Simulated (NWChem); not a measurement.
C2H5NOSi; SMILES CC1=N[SiH2]O1

```xyz
10

C      0.0045     2.1904    -0.0002
C      0.1045     0.7017     0.0013
N      1.1542    -0.0529     0.0085
Si    -0.0222    -1.3755    -0.0006
O     -1.0999    -0.0131    -0.0072
H     -0.5666     2.5257     0.8726
H      1.0029     2.6304     0.0164
H     -0.5361     2.5255    -0.8923
H     -0.1221    -2.2111    -1.2211
H     -0.1402    -2.2132     1.2169
```
Atoms are numbered in this order, from 1.

Results from NWChem. Pople sets run with spherical d functions. Geometry: optimised at B3LYP/6-31G* (spherical d). Level: B3LYP/6-31G* with SMD (1 M gas to 1 M solution), gas-phase geometry. Reactions with the solvent are ignored.

For solvent toluene:

- solvation free energy (kcal/mol): -3.3
- cavity-dispersion-structure term (kcal/mol): -0.4

Question: What are these values for solvent water?

Answer: The solvation free energy (kcal/mol) is -4.7 and the cavity-dispersion-structure term (kcal/mol) is 1.8.
